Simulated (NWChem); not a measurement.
C₅H₅N; SMILES C#CC1=NCC1

```xyz
11

C     -0.0176    -2.7015    -0.0059
C     -0.0718    -1.4896    -0.0019
C     -0.0631    -0.0644     0.0006
N     -1.0680     0.7484    -0.0001
C     -0.1485     1.9030     0.0001
C      1.0594     0.9380     0.0006
H      0.0130    -3.7760    -0.0104
H     -0.2644     2.5367    -0.8940
H     -0.2650     2.5365     0.8944
H      1.6964     0.9428     0.8983
H      1.6965     0.9420    -0.8971
```
Atoms are numbered in this order, from 1.

Computed with NWChem. Pople sets run with spherical d functions. Structure relaxed at the PBE0/def2-SVP level. B3LYP is NWChem's, with the RPA form of VWN correlation. Field at 589 nm.

What does the run give for B3LYP/6-31G*? Quantities: isotropic polarisability (bohr³); anisotropy (bohr³).


```
Item                              Value
--------------------------------  -----
isotropic polarisability (bohr³)   56.2
anisotropy (bohr³)                 59.5
```
